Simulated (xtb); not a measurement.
Species: C$_{3}$H$_{2}$N, SMILES `[CH]=CC#N` (charge 0, multiplicity 2).

**Question.** Give a relaxed geometry from GFN2-xTB (xtb 6.7.1).

**Answer.** the end point of this relaxation (outside a Z-matrix the atoms follow the SMILES, hydrogens last).
Bond lengths (Å): C1–C2 1.298, C1–H5 1.063, C2–C3 1.417, C2–H6 1.098, C3–N4 1.145. Angles (°): C2–C1–H5 139.8, C1–C2–C3 123.4, C1–C2–H6 124.5, C3–C2–H6 112.2, C2–C3–N4 178.8.
